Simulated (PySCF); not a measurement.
Rigid-rotor lines calculated for a species of formula CH9NSSi2 (commonest isotopes; PBE0-D3(BJ)/def2-SVP geometry optimisation, gas phase in PySCF 2.14.0), labelled J(Ka,Kc):

| transition | MHz |
| --- | --- |
| 2(1,1) ← 1(1,0) | 3687.7 |
| 2(0,2) ← 1(0,1) | 3608.5 |
| 1(0,1) ← 0(0,0) | 1804.6 |
| 1(1,1) ← 0(0,0) | 8469.3 |
| 2(1,2) ← 1(1,1) | 3530.6 |

(1) Find the rotational constants.

(2) What moments of inertia, asymmetry and inertial defect follow?

(3) Which dipole components do these lines need?

(4) Predict further lines from these constants: 1(1,0) ← 1(0,1); 2(2,0) ← 2(1,1); 2(1,2) ← 1(0,1); 2(1,1) ← 1(0,1); 1(1,0) ← 0(0,0); 2(2,0) ← 1(1,1); 2(2,1) ← 1(1,0); 2(2,0) ← 1(1,0); 2(2,1) ← 2(1,2); 1(1,1) ← 1(0,1); 2(1,1) ← 2(0,2); 2(2,1) ← 1(1,1); 2(1,2) ← 2(0,2).

(5) Which structure gave them?

Answers

(1) 1(0,1) ← 0(0,0) is B + C, 2(1,1) ← 1(1,0) is 3B + C and 2(1,2) ← 1(1,1) is B + 3C, so B − C is half the difference of the last two, 78.5 MHz. 1(1,1) ← 0(0,0) is A + C. A = 7606.2, B = 941.6, C = 863.0 MHz.

(2) I = 505379 MHz·u·Å² over each constant: Ia = 66.44, Ib = 536.75, Ic = 585.60 u·Å²; κ = (2B − A − C)/(A − C) = -0.977 (near-prolate asymmetric top); Δ = Ic − Ia − Ib = -17.59 u·Å².

(3) μa and μb (a-type: ΔKa even, ΔKc odd; b-type: both odd). The calculation gives |μa| = 0.85 D, |μb| = 1.38 D, |μc| = 0.58 D.

(4) 
```
     transition    MHz  type  branch
2(1,2) ← 2(0,2)   6587     c       Q
1(1,1) ← 1(0,1)   6665     c       Q
1(1,0) ← 1(0,1)   6743     b       Q
2(1,1) ← 2(0,2)   6822     b       Q
1(1,0) ← 0(0,0)   8548     c       R
2(1,2) ← 1(0,1)  10195     b       R
2(1,1) ← 1(0,1)  10431     c       R
2(2,0) ← 2(1,1)  19995     b       Q
2(2,1) ← 2(1,2)  20230     b       Q
2(2,1) ← 1(1,0)  23682     b       R
2(2,0) ← 1(1,0)  23682     c       R
2(2,1) ← 1(1,1)  23760     c       R
2(2,0) ← 1(1,1)  23761     b       R
```

(5) `CS[SiH2][SiH2]N`, point group C1. Three constants can't fix a structure by themselves; this is the one that was computed:
```xyz
14
CH9NSSi2 angstrom
C     -3.185   -0.203    0.002
S     -1.665   -0.906    0.718
Si    -0.174    0.249   -0.303
Si     1.915   -0.542    0.410
N      3.110    0.562   -0.196
H     -3.281    0.866    0.239
H     -3.217   -0.345   -1.088
H     -4.029   -0.743    0.453
H     -0.322    1.709    0.018
H     -0.327    0.121   -1.789
H      1.862   -0.728    1.901
H      2.190   -1.884   -0.188
H      3.026    1.549    0.020
H      4.086    0.283   -0.203
```

The values belong to one conformer (point group C1) with, in the numbering `[CH3:1][S:2][SiH2:3][SiH2:4][NH2:5]`, C1–S2–Si3–Si4 -178°, S2–Si3–Si4–N5 -170°, Si3–Si4–N5–H 55° and -165°. No PBE0-D3(BJ)/def2-SVP frequencies stand behind this structure, so it isn't proved a minimum. These are rigid-rotor constants of the computed structure; measured ground-state constants (B0) also hold zero-point vibration. A rigid rotor knows nothing of inversion at nitrogen or internal rotation, which can split or shift real lines. Quadrupole hyperfine structure (14N) is left out.

Timing: the PBE0-D3(BJ)/def2-SVP geometry optimisation behind this (14 atoms in its input) took 47 s of wall time on one thread of Arm Neoverse V2, with a peak memory of 0.52 GiB. The host was shared with other jobs.
